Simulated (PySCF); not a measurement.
**Ionisation energy of Rn(2+) by level of theory**

Rn(2+) [Xe] 4f14 5d10 6s2 6p4 (3P) → Rn(3+) [Xe] 4f14 5d10 6s2 6p3 (4S), as a difference of total energies. All numbers are calculated (PySCF 2.14, scalar relativity by spin-free X2C-1e, in aug-cc-pwCVTZ-DK3 (11s10p8d5f1g, 125 functions)). Correlated levels: valence: [Xe] 4f14 5d10 frozen; valence and next inner shell: [Kr] 4d10 4f14 frozen. The calculations carry no spin-orbit coupling.

| method | ionisation energy (eV) |
| --- | --- |
| UHF | 27.540 |
| LDA | 29.075 |
| PBE | 28.687 |
| PBE0 | 28.695 |
| r2SCAN | 28.612 |
| MP2 (valence) | 28.203 |
| SCS-MP2 (valence) | 28.276 |
| MP2 (valence and next inner shell) | 28.491 |
| SCS-MP2 (valence and next inner shell) | 28.473 |

Task: How much does correlation contribute at MP2 (valence and next inner shell)?

Result: 28.491 − (27.540) = 0.951 eV, measured against UHF.

Spin-orbit coupling is strong in these open shells (close to jj coupling). The scalar numbers leave it out and a first-order estimate fails, so it can dominate the gap to the real levels.

Errors of the correlated levels include the incompleteness of this basis and the frozen core.

For comparison: 29.4 ± 1 eV (semi-empirical (NIST evaluation); NIST Atomic Spectra Database, ionization energies).
